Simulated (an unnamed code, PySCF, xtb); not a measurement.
Gas-phase reaction R1 → P1 + P2, each structure at its B3LYP-D3(BJ)/def2-SVP stationary point, reached from a drawn start (curvature not checked).
P1: SiH4 (SMILES [SiH4]), charge 0, multiplicity 1.
P2: H6Si3 (SMILES [SiH3][Si][SiH3]), charge 0, multiplicity 1.
R1: H10Si4 (SMILES [SiH3][SiH]([SiH3])[SiH3]), charge 0, multiplicity 1.

P less R. No zero-point or thermal terms.

Frozen-core correlation throughout.

Codes used: unnamed code (Gaussian orbitals); PySCF for the D3/D4 terms; xtb for the GFN methods. Each number belongs to the level named beside it.

Task: Give the reaction energy at the level BLYP-D3(BJ)/def2-TZVPP.

Result: 53.2 kcal/mol

Task: Estimate the reaction energy that MP2/cc-pV(T+d)Z returns for this input.

Result: 59.1 kcal/mol

Task: What is the computed reaction energy (GFN1-xTB)?

Result: 54.2 kcal/mol

The unnamed code is a quantum-chemistry and plane-wave program.
